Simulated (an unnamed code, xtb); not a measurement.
**Two conformers of CHAuS2**

Structure X: `S=C[S][Au]`, a singlet. Structure Y: `S=C[S][Au]`, a singlet. Both are isolated molecules in the gas phase, relaxed with PBE0-D3(BJ)/def2-SVP.

X (Å):

```yaml
atoms:
  - { symbol: C, position_ang: [-0.4668, -1.7119, 1.9785] }
  - { symbol: Au, position_ang: [-1.9549, -0.5410, -0.6314] }
  - { symbol: S, position_ang: [-0.1288, -2.5890, 3.3025] }
  - { symbol: S, position_ang: [-1.9390, -1.9965, 1.1243] }
  - { symbol: H, position_ang: [0.2005, -0.9302, 1.5846] }
```

Y (Å):

```yaml
atoms:
  - { symbol: C, position_ang: [-2.0844, -0.4792, 0.8559] }
  - { symbol: Au, position_ang: [-2.4451, -3.2624, 1.9582] }
  - { symbol: S, position_ang: [-0.7311, -0.6003, 1.7645] }
  - { symbol: S, position_ang: [-3.3425, -1.5992, 0.6003] }
  - { symbol: H, position_ang: [-2.2752, 0.4512, 0.2911] }
```

Estimate E(Y) − E(X) at the level CCSD(T)/def2-TZVP.

Calculated at CCSD(T)/def2-TZVP: E(Y) − E(X) = −12.2 kJ/mol, so structure Y lies lower.

Level by level:

```csv
level,geometry,E(Y) − E(X) (kJ/mol),departure from the last row (kJ/mol),"job, with rough time for the two"
PBE0-D3(BJ)/def2-SVP,PBE0-D3(BJ)/def2-SVP,−17.4,−5.1,"optimisation, 81 s"
HF/def2-TZVP,PBE0-D3(BJ)/def2-SVP,−22.0,−9.8,part of the CCSD(T) run
MP2/def2-TZVP,PBE0-D3(BJ)/def2-SVP,−8.2,+4.1,part of the CCSD(T) run
CCSD(T)/def2-TZVP,PBE0-D3(BJ)/def2-SVP,−12.2,,"single point, 1.7 min"
```

None of the levels shown reverses the order. The largest departure from CCSD(T)/def2-TZVP is that of HF/def2-TZVP, 9.8 kJ/mol. Levels run at GFN2-xTB geometries aren't shown.

With harmonic frequencies from PBE0-D3(BJ)/def2-SVP (ideal gas, rigid rotor, one conformer each, 298.15 K, 1 atm): on the last row, ΔE + ΔZPE = −12.0, ΔH = −12.4, ΔG = −12.1 kJ/mol.

The T1 diagnostic of structures X and Y is large, so the coupled-cluster value is less sure. The correlated steps freeze 11 core orbitals; the last core shell of Au is correlated, in a basis made for valence electrons. Atoms past krypton carry core potentials in the def2 sets and no spin–orbit term is included. Programs: unnamed code; the last row on 2 threads of Intel(R) Xeon(R) Processor @ 2.70GHz on a shared host.
